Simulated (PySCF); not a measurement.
C2H10BOPSi.
SMILES with atom numbers: `[CH3:1][CH2:2][O:3][BH:4][PH:5][SiH3:6]` (hydrogens: H7, H8, H9 on C1; H10, H11 on C2; H12 on B4; H13 on P5; H14, H15, H16 on Si6)

The closed-shell SCF was solved with PySCF and density fitting under several settings on one GFN2-xTB geometry (grid level 2 and gas phase unless stated).

| settings | basis functions | SCF cycles | E (Eh) | HOMO (eV) | LUMO (eV) | dipole (D) |
| --- | --- | --- | --- | --- | --- | --- |
| PBE0/6-311G** | 184 | 12 | -812.7712 | -7.13 | -0.45 | 2.09 |
| PBE0/6-311G**, grid level 4 | 184 | 12 | -812.7712 | -7.13 | -0.45 | 2.09 |

Q: Estimate the row for these settings: B97-D/pcSseg-1, IEF-PCM chloroform, grid level 3, start guess atom.

A: 
| settings | basis functions | SCF cycles | E (Eh) | HOMO (eV) | LUMO (eV) | dipole (D) |
| --- | --- | --- | --- | --- | --- | --- |
| B97-D/pcSseg-1, IEF-PCM chloroform, grid level 3, start guess atom | 166 | 11 | -813.0118 | -6.01 | -1.16 | 2.63 |

Q: Over all rows, what range does the HOMO–LUMO gap span?

A: From 4.85 eV to 6.68 eV.

Whole jobs, the steps after the SCF included, on one thread, Arm Neoverse N1 (aarch64), shared host:

```csv
settings,work after the SCF,wall time,peak memory
PBE0/6-311G**,"spin–spin couplings from 15 perturbed nuclei, spin–dipole term for 3 of them",65 s,0.87 GiB
"PBE0/6-311G**, grid level 4","spin–spin couplings from 15 perturbed nuclei, spin–dipole term for 3 of them",83 s,0.83 GiB
"B97-D/pcSseg-1, IEF-PCM chloroform, grid level 3, start guess atom",shieldings,39 s,0.79 GiB
```

B97-D ran without the empirical dispersion term, which would shift the total energy alone. Cycle counts include a coarse-grid stage where the run had one. All basis functions are spherical, in the Pople sets too. The species at its GFN2-xTB geometry (one conformer only).

The values belong to the conformer `[CH3:1][CH2:2][O:3][BH:4][PH:5][SiH3:6]`: C1–C2–O3–B4 76°, C2–O3–B4–P5 0°, O3–B4–P5–Si6 124°.
